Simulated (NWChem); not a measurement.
System: AlNH$_{5}$F; SMILES of its parts N.[F][AlH2]

NWChem printed, in part:

```
             Northwest Computational Chemistry Package (NWChem) 7.3.0
             --------------------------------------------------------

                             Geometry "geometry" -> ""
                             -------------------------

 Output coordinates in angstroms (scale by  1.889725989 to convert to a.u.)

  No.       Tag          Charge          X              Y              Z
 ---- ---------------- ---------- -------------- -------------- --------------
    1 Al                  13.0000    -0.64079700     0.29855400     0.00035700
    2 H                    1.0000    -1.41497100     0.18621400     1.39505000
    3 H                    1.0000    -1.41330500     0.18519000    -1.39517800
    4 F                    9.0000     0.71834100     1.30556900     0.00089400
    5 N                    7.0000     0.41522800    -1.46937600     0.00178500
    6 H                    1.0000     1.01605500    -1.52541700    -0.82265300
    7 H                    1.0000    -0.17882000    -2.29997600     0.00731100
    8 H                    1.0000     1.02274900    -1.51928000     0.82172000

 Effective nuclear repulsion energy (a.u.)     111.9790026987

                              NWChem Property Module
                              ----------------------

  itol2e modified to match energy
  convergence criterion.

                                 NWChem DFT Module
                                 -----------------

 Summary of "ao basis" -> "ao basis" (spherical)
 ------------------------------------------------------------------------------
       Tag                 Description            Shells   Functions and Types
 ---------------- ------------------------------  ------  ---------------------
 Al                          6-31g*                  8       18   4s3p1d
 H                           6-31g*                  2        2   2s
 F                           6-31g*                  6       14   3s2p1d
 N                           6-31g*                  6       14   3s2p1d

  itol2e modified to match energy
  convergence criterion.

            General Information
            -------------------
          SCF calculation type: DFT
          Wavefunction type:  closed shell.
          No. of atoms     :     8
          No. of electrons :    34
           Alpha electrons :    17
            Beta electrons :    17
          Charge           :     0
          Spin multiplicity:     1
          Use of symmetry is: off; symmetry adaption is: off
          Maximum number of iterations: 150
          AO basis - number of functions:    56
                     number of shells:    30
          Convergence on energy requested:  1.00D-07
          Convergence on density requested:  1.00D-05
          Convergence on gradient requested:  5.00D-04

              XC Information
              --------------
                         B3LYP Method XC Potential
                     Hartree-Fock (Exact) Exchange  0.200
                        Slater Exchange Functional  0.800 local
                    Becke 1988 Exchange Functional  0.720 non-local
              Lee-Yang-Parr Correlation Functional  0.810
                  VWN I RPA Correlation Functional  0.190 local

             Grid Information
             ----------------
          Grid used for XC integration:  fine
          Radial quadrature: Mura-Knowles
          Angular quadrature: Lebedev.
          Tag              B.-S. Rad. Rad. Pts. Rad. Cut. Ang. Pts.
          ---              ---------- --------- --------- ---------
          Al                  1.25      123           8.0       770
          H                   0.35       60          10.0       590
          F                   0.50       70          10.0       590
          N                   0.65       70           8.0       590
          Grid pruning is: on
          Number of quadrature shells:   563
          Spatial weights used:  Erf1

      Superposition of Atomic Density Guess
      -------------------------------------

 Sum of atomic energies:        -398.01588367

      Non-variational initial energy
      ------------------------------

 Total energy =    -398.718432
 1-e energy   =    -774.205830
 2-e energy   =     263.508395
 HOMO         =      -0.351903
 LUMO         =       0.045609

   convergence    iter        energy       DeltaE   RMS-Dens  Diis-err
 ---------------- ----- ----------------- --------- --------- ---------
 d= 0,ls=0.0,diis     1   -400.0581124035 -5.12D+02  2.13D-02  5.96D-01
 d= 0,ls=0.0,diis     2   -400.0053761564  5.27D-02  1.19D-02  1.45D+00
 d= 0,ls=0.0,diis     3   -400.1249282400 -1.20D-01  9.90D-04  1.14D-02
 d= 0,ls=0.0,diis     4   -400.1258291291 -9.01D-04  3.18D-04  5.87D-04
 d= 0,ls=0.0,diis     5   -400.1258806136 -5.15D-05  1.05D-04  1.57D-04
  Resetting Diis
 d= 0,ls=0.0,diis     6   -400.1258973009 -1.67D-05  1.50D-05  7.16D-07
 d= 0,ls=0.0,diis     7   -400.1258973947 -9.39D-08  3.92D-06  2.54D-08

         Total DFT energy =     -400.125897394728
      One electron energy =     -777.668372840379
           Coulomb energy =      303.580331424528
    Exchange-Corr. energy =      -38.016858677564
 Nuclear repulsion energy =      111.979002698688

 Numeric. integr. density =       33.999999602451

                       DFT Final Molecular Orbital Analysis
                       ------------------------------------

 Vector   15  Occ=2.000000D+00  E=-3.425845D-01
              MO Center=  4.0D-01,  1.1D+00,  7.2D-04, r^2= 1.4D+00
   Bfn.  Coefficient  Atom+Function         Bfn.  Coefficient  Atom+Function
  ----- ------------  ---------------      ----- ------------  ---------------
    26      0.566452  4 F  py                30      0.402098  4 F  py
    25     -0.174024  4 F  px                 7     -0.157591  1 Al px
    29     -0.139065  4 F  px                 6      0.083609  1 Al s
    19      0.071692  2 H  s                 21      0.071722  3 H  s
     3      0.071317  1 Al px                40      0.067675  5 N  py

 Vector   16  Occ=2.000000D+00  E=-3.099485D-01
              MO Center= -7.2D-01,  2.2D-01,  1.8D-04, r^2= 3.2D+00
   Bfn.  Coefficient  Atom+Function         Bfn.  Coefficient  Atom+Function
  ----- ------------  ---------------      ----- ------------  ---------------
    25      0.293332  4 F  px                 7     -0.211993  1 Al px
     6      0.206352  1 Al s                 29      0.200808  4 F  px
    20      0.198847  2 H  s                 22      0.198883  3 H  s
    19      0.180421  2 H  s                 21      0.180473  3 H  s
    40     -0.179474  5 N  py                42     -0.176623  5 N  s

 Vector   17  Occ=2.000000D+00  E=-2.618433D-01
              MO Center= -1.1D+00,  2.8D-01,  2.7D-04, r^2= 2.9D+00
   Bfn.  Coefficient  Atom+Function         Bfn.  Coefficient  Atom+Function
  ----- ------------  ---------------      ----- ------------  ---------------
    20      0.319359  2 H  s                 22     -0.319312  3 H  s
     9      0.282391  1 Al pz                19      0.233220  2 H  s
    21     -0.233187  3 H  s                 27     -0.209296  4 F  pz
    31     -0.164656  4 F  pz                 5     -0.131813  1 Al pz
    17      0.086971  1 Al d  1              13      0.052114  1 Al pz

 Vector   18  Occ=0.000000D+00  E= 1.498655D-03
              MO Center=  1.7D-01, -1.2D+00,  1.1D-03, r^2= 5.2D+00
   Bfn.  Coefficient  Atom+Function         Bfn.  Coefficient  Atom+Function
  ----- ------------  ---------------      ----- ------------  ---------------
    42      1.300677  5 N  s                 12      0.543172  1 Al py
    54     -0.500048  7 H  s                 52     -0.484498  6 H  s
    56     -0.483396  8 H  s                 10     -0.452047  1 Al s
    11     -0.262140  1 Al px                38      0.197145  5 N  s
     6      0.192523  1 Al s                 44     -0.116608  5 N  py

 Vector   19  Occ=0.000000D+00  E= 4.368385D-02
              MO Center= -3.7D-01,  6.1D-01, -1.4D-04, r^2= 5.9D+00
   Bfn.  Coefficient  Atom+Function         Bfn.  Coefficient  Atom+Function
  ----- ------------  ---------------      ----- ------------  ---------------
    12      0.772275  1 Al py                11      0.542388  1 Al px
    42     -0.417895  5 N  s                 28     -0.375247  4 F  s
    52      0.346923  6 H  s                 56      0.345125  8 H  s
    10      0.256331  1 Al s                 43     -0.205067  5 N  px
    54      0.171926  7 H  s                  8      0.169361  1 Al py

 Vector   20  Occ=0.000000D+00  E= 7.441449D-02
              MO Center= -1.3D+00, -2.8D-01,  2.4D-03, r^2= 6.4D+00
   Bfn.  Coefficient  Atom+Function         Bfn.  Coefficient  Atom+Function
  ----- ------------  ---------------      ----- ------------  ---------------
    54      1.064204  7 H  s                 11     -0.837851  1 Al px
    10      0.691458  1 Al s                 20     -0.490256  2 H  s
    22     -0.489240  3 H  s                 42     -0.485550  5 N  s
    44      0.466180  5 N  py                43      0.309641  5 N  px
    12      0.253254  1 Al py                40      0.219082  5 N  py

     Multipole analysis of the density
     ---------------------------------

     L   x y z        total         alpha         beta         nuclear
     -   - - -        -----         -----         ----         -------
     0   0 0 0     -0.000000    -17.000000    -17.000000     34.000000

     1   1 0 0      0.775744      0.318885      0.318885      0.137973
     1   0 1 0     -2.167308     -1.435542     -1.435542      0.703776
     1   0 0 1      0.001306     -0.029046     -0.029046      0.059398

     2   2 0 0    -20.389302    -41.082622    -41.082622     61.775943
     2   1 1 0     -3.040465      1.220625      1.220625     -5.481715
     2   1 0 1      0.002729     -0.014877     -0.014877      0.032483
     2   0 2 0    -14.452020    -81.516240    -81.516240    148.580459
     2   0 1 1     -0.008310      0.023367      0.023367     -0.055044
     2   0 0 2    -20.888871    -19.809110    -19.809110     18.729348

          -----------------------
          Electric field gradient
          -----------------------

 1 a.u. = 0.324123 10**(16) esu/cm**3  ( or statvolts/cm**2 ) = 0.97174 10**(22) v/m**2

[...]

          -----------------------------------------
          Chemical Shielding Tensors (GIAO, in ppm)
          -----------------------------------------

                                NWChem CPHF Module
                                ------------------

  scftype          =     RHF
  nclosed          =       17
  nopen            =        0
  variables        =      663
  # of vectors     =        3
  tolerance        = 0.10D-03
  level shift      = 0.00D+00
  max iterations   =       50
  max subspace     =       30

 SCF residual:    1.8115460096052868E-004

Iterative solution of linear equations
  No. of variables      663
  No. of equations        3
  Maximum subspace       30
        Iterations       50
       Convergence  1.0D-04

   iter   nsub   residual    time
   ----  ------  --------  ---------
     1      3    2.83D-01      21.1
     2      6    1.26D-02      24.3
     3      9    4.87D-04      27.4
     4     12    1.48D-05      30.5

      Atom:    1  Al
        Diamagnetic
    797.0907     -0.4586      0.0049
     -0.4586    800.1716     -0.0042
      0.0049     -0.0042    789.7060

        Paramagnetic
   -313.6547     34.2030     -0.0605
     34.2030   -338.5948      0.0533
     -0.0605      0.0533   -258.3957

        Total Shielding Tensor
    483.4360     33.7445     -0.0556
     33.7445    461.5768      0.0490
     -0.0556      0.0490    531.3103

           isotropic =     492.1077
          anisotropy =      58.8041

          Principal Components and Axis System
                 1           2           3
              531.3104    507.9767    437.0360

      1        -0.0010      0.8087     -0.5882
      2         0.0002      0.5882      0.8087
      3         1.0000      0.0007     -0.0008

      Atom:    2  H
        Diamagnetic
     29.0656     -0.3259     -5.5107
     -0.3259     26.2445     -0.0756
     -5.5107     -0.0756     32.7525

        Paramagnetic
     -1.7617      0.2362      1.6526
      0.2362     -1.0084      0.0577
      1.6526      0.0577     -3.0538

        Total Shielding Tensor
     27.3039     -0.0897     -3.8580
     -0.0897     25.2361     -0.0179
     -3.8580     -0.0179     29.6987

           isotropic =      27.4129
          anisotropy =       7.6923

          Principal Components and Axis System
                 1           2           3
               32.5411     25.2446     24.4529

      1        -0.5932     -0.0816      0.8009
      2         0.0053      0.9944      0.1052
      3         0.8051     -0.0667      0.5894

      Atom:    3  F
        Diamagnetic
    477.6199     12.9546      0.0080
     12.9546    473.0082      0.0037
      0.0080      0.0037    459.5830

        Paramagnetic
    -91.7494     -9.6867      0.0206
     -9.6867   -106.0105     -0.0528
      0.0206     -0.0528   -160.0594

        Total Shielding Tensor
    385.8705      3.2679      0.0286
      3.2679    366.9977     -0.0491
      0.0286     -0.0491    299.5236

           isotropic =     350.7973
          anisotropy =      53.4346

          Principal Components and Axis System
                 1           2           3
              386.4204    366.4480    299.5235

      1         0.9861     -0.1659     -0.0004
      2         0.1659      0.9861      0.0007
      3         0.0002     -0.0008      1.0000

      Atom:    4  N
        Diamagnetic
    319.3011     -0.5092     -0.0017
     -0.5092    321.9981     -0.0034
     -0.0017     -0.0034    318.4674

        Paramagnetic
    -81.8986      6.9414      0.0130
      6.9414    -85.9839      0.0174
      0.0130      0.0174    -90.9211

        Total Shielding Tensor
    237.4025      6.4322      0.0113
      6.4322    236.0142      0.0140
      0.0113      0.0140    227.5462

           isotropic =     233.6543
          anisotropy =      14.2854

          Principal Components and Axis System
                 1           2           3
              243.1779    230.2388    227.5462

      1         0.7441     -0.6681     -0.0001
      2         0.6681      0.7441     -0.0015
      3         0.0011      0.0011      1.0000

      Atom:    5  H
        Diamagnetic
     29.0515     -2.4898     -9.6910
     -2.4898     24.2807      2.2426
     -9.6910      2.2426     33.3397

        Paramagnetic
      1.0937      1.7509      3.3143
      1.7509      2.8128     -1.3139
      3.3143     -1.3139      1.2856

        Total Shielding Tensor
     30.1452     -0.7389     -6.3767
     -0.7389     27.0934      0.9287
     -6.3767      0.9287     34.6253

           isotropic =      30.6213
          anisotropy =      12.9571

          Principal Components and Axis System
                 1           2           3
               39.2593     26.9812     25.6233

      1        -0.5758      0.0165      0.8174
      2         0.0969      0.9941      0.0482
      3         0.8118     -0.1070      0.5741

      Atom:    6  H
        Diamagnetic
     27.6255      8.3619     -0.0561
      8.3619     38.0942     -0.0926
     -0.0561     -0.0926     21.4096

        Paramagnetic
      2.9975     -1.6381      0.0125
     -1.6381     -2.1591      0.0339
      0.0125      0.0339      4.8602

        Total Shielding Tensor
     30.6230      6.7238     -0.0436
      6.7238     35.9351     -0.0586
     -0.0436     -0.0586     26.2698

           isotropic =      30.9426
          anisotropy =      14.3493

          Principal Components and Axis System
                 1           2           3
               40.5088     26.2695     26.0496

      1         0.5624     -0.0087      0.8268
      2         0.8268      0.0121     -0.5623
      3        -0.0051      0.9999      0.0140
```

Level: B3LYP/6-31G* (spherical d), GIAO. The geometry was optimised at PBE0/def2-SVP. NWChem prints the field gradient with the sign opposite to the second derivative of the potential. The output numbers the shielded atoms by their place in the input's list. The printed shielding anisotropy is the first printed principal value minus the mean of the other two.

Q: Write an input that gives this output.

A: One answer among several that fit: the input that was run:
```
start job
memory heap 200 mb stack 900 mb global 1100 mb
geometry units angstroms noautosym nocenter noautoz
  Al    -0.640797     0.298554     0.000357
  H     -1.414971     0.186214     1.395050
  H     -1.413305     0.185190    -1.395178
  F      0.718341     1.305569     0.000894
  N      0.415228    -1.469376     0.001785
  H      1.016055    -1.525417    -0.822653
  H     -0.178820    -2.299976     0.007311
  H      1.022749    -1.519280     0.821720
end
basis spherical
  Al library 6-31g*
  H library 6-31g*
  F library 6-31g*
  N library 6-31g*
end
dft
  xc b3lyp
  iterations 150
end
property
  shielding 6 1 2 4 5 6 7
  efieldgrad
end
task dft property
```
